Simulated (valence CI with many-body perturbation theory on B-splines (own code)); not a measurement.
**Forbidden lines of Md⁵²⁺**

Level of theory: relativistic CI+MBPT: three valence electrons over a frozen Dirac-Fock core [Kr] 4d10, radial functions for each j: 7 s, 7 p, 7 d, 7 f, 4 g, 2 h, with the one-electron correlation potential Σ1, the two-electron term Σ2, the three-electron term Σ3, Breit, model QED; selected CI, second order for the rest, scaled by the run's own slope (own B-spline code, finite nucleus).

No measured spectrum was set against this ion. As an estimate, large intervals hold to a few tenths of a per cent, small ones and those within an open d or f shell to about a per cent. The list stops below the first excitations out of the core.

Lines 51 to 100 of 120 in falling wavelength, among levels below 2280300 cm⁻¹, chosen from the decays that carry over 1 % of a level's rate. Wavelengths and rates use the calculated energies. Weak lines are less certain than strong ones. Lines between different terms over intervals too small for the method are left out, as are lines whose strength nearly cancels. The highest levels of a list are the least certain. Branching is blank where the lifetime is uncertain.

Levels are named by their leading jj configuration (3d3/2^4 stands for four electrons in 3d with j = 3/2), which in mixed levels can hold well under half, so a name can repeat and another be missing. Letters in brackets count levels of one name in rising energy.

| λ vac (nm) | Upper | Lower | Type | A (s⁻¹) | Branch % |
| --- | --- | --- | --- | --- | --- |
| 52.45 | (4f5/2^2 4f7/2) J=3/2 [b] | (4f5/2^3) J=5/2 | M1 | 3.97e+04 | 92.2 |
| 52.37 | (4f5/2 4f7/2^2) J=11/2 [b] | (4f5/2^2 4f7/2) J=11/2 [b] | M1 | 7.77e+04 | 63.6 |
| 52.01 | (4f5/2 4f7/2^2) J=1/2 | (4f5/2^2 4f7/2) J=3/2 [b] | M1 | 1.16e+05 | 81.2 |
| 51.72 | (4f5/2 4f7/2^2) J=1/2 | (4f5/2^2 4f7/2) J=1/2 | M1 | 1.49e+04 | 10.4 |
| 51.05 | (4f5/2 4f7/2^2) J=5/2 [a] | (4f5/2^2 4f7/2) J=7/2 [b] | M1 | 2.07e+04 | 14.0 |
| 50.79 | (4f5/2 4f7/2^2) J=13/2 [b] | (4f5/2^2 4f7/2) J=11/2 [b] | M1 | 3.40e+04 | 40.7 |
| 50.45 | (4f5/2 4f7/2^2) J=15/2 | (4f5/2^2 4f7/2) J=13/2 | M1 | 7.41e+04 |  |
| 50.42 | (4f5/2 4f7/2^2) J=9/2 [b] | (4f5/2^2 4f7/2) J=7/2 [b] | M1 | 1.50e+05 | 70.7 |
| 50.41 | (4f5/2 4f7/2^2) J=7/2 [a] | (4f5/2^2 4f7/2) J=7/2 [a] | M1 | 4.66e+04 | 23.8 |
| 49.89 | (4f5/2 4f7/2^2) J=11/2 [a] | (4f5/2^2 4f7/2) J=13/2 | M1 | 1.08e+04 | 7.5 |
| 49.54 | (4f5/2 4f7/2^2) J=7/2 [a] | (4f5/2^2 4f7/2) J=5/2 [a] | M1 | 1.21e+05 | 61.9 |
| 48.22 | (4f5/2 4f7/2^2) J=3/2 [a] | (4f5/2^2 4f7/2) J=3/2 [a] | M1 | 1.87e+05 |  |
| 48.05 | (4f5/2^2 4f7/2) J=7/2 [c] | (4f5/2^2 4f7/2) J=9/2 [a] | M1 | 7.09e+02 | 1.1 |
| 47.64 | (4f5/2 4f7/2^2) J=3/2 [a] | (4f5/2^2 4f7/2) J=5/2 [a] | M1 | 2.79e+04 |  |
| 47.25 | (4f7/2^3) J=9/2 | (4f5/2 4f7/2^2) J=7/2 [a] | M1 | 1.11e+05 | 35.4 |
| 47.15 | (4f5/2 4f7/2^2) J=3/2 [b] | (4f5/2^2 4f7/2) J=3/2 [b] | M1 | 6.15e+04 | 23.0 |
| 46.95 | (4f5/2 4f7/2^2) J=3/2 [b] | (4f5/2^2 4f7/2) J=5/2 [b] | M1 | 3.50e+04 | 13.1 |
| 46.91 | (4f5/2 4f7/2^2) J=3/2 [b] | (4f5/2^2 4f7/2) J=1/2 | M1 | 1.24e+05 | 46.5 |
| 46.74 | (4f5/2 4f7/2^2) J=9/2 [a] | (4f5/2^2 4f7/2) J=9/2 [a] | M1 | 1.66e+05 | 65.7 |
| 46.69 | (4f5/2 4f7/2^2) J=13/2 [a] | (4f5/2^2 4f7/2) J=11/2 [a] | M1 | 2.74e+05 | 91.3 |
| 46.53 | (4f7/2^3) J=9/2 | (4f5/2 4f7/2^2) J=11/2 [a] | M1 | 3.73e+04 | 11.9 |
| 45.20 | (4f5/2^2 4f7/2) J=9/2 [a] | (4f5/2^3) J=9/2 | M1 | 1.15e+05 | 99.6 |
| 44.53 | (4f5/2 4f7/2^2) J=13/2 [b] | (4f5/2^2 4f7/2) J=15/2 | M1 | 1.22e+04 | 14.6 |
| 44.50 | (4f5/2 4f7/2^2) J=5/2 [b] | (4f5/2^2 4f7/2) J=3/2 [b] | M1 | 6.06e+04 | 18.3 |
| 44.49 | (4f5/2 4f7/2^2) J=11/2 [a] | (4f5/2^2 4f7/2) J=9/2 [a] | M1 | 9.24e+04 | 64.0 |
| 44.32 | (4f5/2 4f7/2^2) J=5/2 [b] | (4f5/2^2 4f7/2) J=5/2 [b] | M1 | 1.30e+05 | 39.2 |
| 44.30 | (4f7/2^3) J=9/2 | (4f5/2 4f7/2^2) J=9/2 [a] | M1 | 1.27e+05 | 40.5 |
| 44.03 | (4f5/2 4f7/2^2) J=5/2 [a] | (4f5/2^2 4f7/2) J=7/2 [a] | M1 | 4.42e+04 | 29.9 |
| 43.86 | (4f5/2 4f7/2^2) J=5/2 [a] | (4f5/2^2 4f7/2) J=3/2 [a] | M1 | 4.89e+04 | 33.1 |
| 43.86 | (4f5/2 4f7/2^2) J=7/2 [a] | (4f5/2^2 4f7/2) J=9/2 [a] | M1 | 3.33e+03 | 1.7 |
| 43.56 | (4f5/2 4f7/2^2) J=9/2 [b] | (4f5/2^2 4f7/2) J=7/2 [a] | M1 | 1.49e+04 | 7.0 |
| 43.49 | (4f7/2^3) J=15/2 | (4f5/2 4f7/2^2) J=13/2 [a] | M1 | 2.19e+05 | 71.7 |
| 43.37 | (4f5/2 4f7/2^2) J=5/2 [a] | (4f5/2^2 4f7/2) J=5/2 [a] | M1 | 1.80e+04 | 12.1 |
| 43.19 | (4f7/2^3) J=9/2 | (4f5/2^2 4f7/2) J=7/2 [c] | M1 | 1.63e+04 | 5.2 |
| 42.98 | (4f5/2 4f7/2^2) J=17/2 | (4f5/2^2 4f7/2) J=15/2 | M1 | 7.49e+04 | 98.0 |
| 42.76 | (4f5/2^2 4f7/2) J=1/2 | (4f5/2^3) J=3/2 | M1 | 8.78e+04 | 98.9 |
| 42.73 | (4f5/2^2 4f7/2) J=5/2 [b] | (4f5/2^3) J=3/2 | M1 | 4.97e+04 | 41.5 |
| 42.56 | (4f5/2^2 4f7/2) J=3/2 [b] | (4f5/2^3) J=3/2 | M1 | 1.67e+03 | 3.9 |
| 42.47 | (4f5/2 4f7/2^2) J=5/2 [c] | (4f5/2^2 4f7/2) J=7/2 [c] | M1 | 1.01e+05 |  |
| 41.70 | (4f5/2 4f7/2^2) J=9/2 [c] | (4f5/2^2 4f7/2) J=9/2 [b] | M1 | 3.23e+04 |  |
| 40.70 | (4f5/2 4f7/2^2) J=1/2 | (4f5/2^2 4f7/2) J=3/2 [a] | M1 | 1.10e+04 | 7.7 |
| 40.65 | (4f5/2 4f7/2^2) J=5/2 [b] | (4f5/2^2 4f7/2) J=7/2 [b] | M1 | 5.71e+04 | 17.3 |
| 40.35 | (4f5/2 4f7/2^2) J=7/2 [b] | (4f5/2^2 4f7/2) J=5/2 [b] | M1 | 1.13e+05 | 71.0 |
| 40.08 | (4f5/2 4f7/2^2) J=9/2 [a] | (4f5/2^2 4f7/2) J=11/2 [a] | M1 | 2.78e+04 | 11.0 |
| 39.90 | (4f5/2 4f7/2^2) J=11/2 [b] | (4f5/2^2 4f7/2) J=13/2 | M1 | 1.20e+04 | 9.8 |
| 39.86 | (4f5/2^2 4f7/2) J=7/2 [a] | (4f5/2^3) J=9/2 | M1 | 2.76e+04 | 91.9 |
| 38.97 | (4f5/2 4f7/2^2) J=13/2 [b] | (4f5/2^2 4f7/2) J=13/2 | M1 | 3.45e+04 | 41.3 |
| 38.41 | (4f5/2 4f7/2^2) J=11/2 [a] | (4f5/2^2 4f7/2) J=11/2 [a] | M1 | 3.32e+04 | 23.0 |
| 38.07 | (4f5/2 4f7/2^2) J=7/2 [c] | (4f5/2^2 4f7/2) J=9/2 [b] | M1 | 7.44e+04 | 66.2 |
| 37.83 | (4f5/2 4f7/2^2) J=9/2 [c] | (4f5/2^2 4f7/2) J=11/2 [b] | M1 | 4.54e+04 |  |

The calculation behind this took 41 s on one thread of Intel Xeon at 2.3 GHz. The host was shared with other jobs, which can slow a run.
